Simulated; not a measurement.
`[CH3][Zn][Se]C(F)(F)F` + PH₃ → `[CH3][Zn][PH2]` + `FC(F)(F)[SeH]`  (ligand exchange at a Zn–Se bond)

Computed with an electronic-structure code on PBE0-D4/def2-TZVP structures; ΔE is electronic, products minus reactants. CCSD(T)/CBS is the MP2 limit (def2-TZVPP, def2-QZVPP) plus CCSD(T) − MP2 in def2-TZVPP, frozen cores. This one scheme is used for every species. Functionals use def2-TZVPP. For Se outer-core shells are correlated without core-valence functions, which leaves a few kJ/mol of doubt a bond. Scalar relativity is left out up to krypton. Each species was taken in one conformer, which may not be the lowest.

| species | B2PLYP energy (Eh) |
| --- | --- |
| `[CH3][Zn][Se]C(F)(F)F` | -4557.81580 |
| PH₃ | -343.02212 |
| `[CH3][Zn][PH2]` | -2161.44392 |
| `FC(F)(F)[SeH]` | -2739.36777 |

Problem. Work out ΔE.

Solution. ΔE = (-2161.44392) + (-2739.36777) − (-4557.81580) − (-343.02212) = 0.02623 Eh = +68.9 kJ/mol. CCSD(T)/CBS gives +72.1 kJ/mol.

Largest T1 diagnostic among the species: 0.014.

At CCSD(T), def2-SVP lies +8.1 kJ/mol from the extrapolated value and def2-TZVPP −2.9 kJ/mol. Leaving LDA and LC-ωPBE aside and taking each functional with its dispersion term where it has one, the values, not all of them listed here, spread over 17.2 kJ/mol, from revPBE-D4 to BHLYP-D4. From BLYP to BHLYP (50 % exact exchange), in def2-TZVPP and without D4, ΔE moves by +11.7 kJ/mol.

Wall-clock times of runs on species here (4 to 10 atoms): CCSD(T)/def2-SVP single point (2 runs), 0.2 to 4 s each on 2 to 4 threads; PBE0-D4/def2-TZVP vibrational analysis (4 runs), 8.5 s to 3.2 min each on 2 to 4 threads, plus one NVIDIA H100 GPU for one of the runs. They ran on Arm Neoverse V1 or Arm Neoverse V2 (where recorded). Some hosts and some GPUs were shared, so the times are rough. The program was a development build.
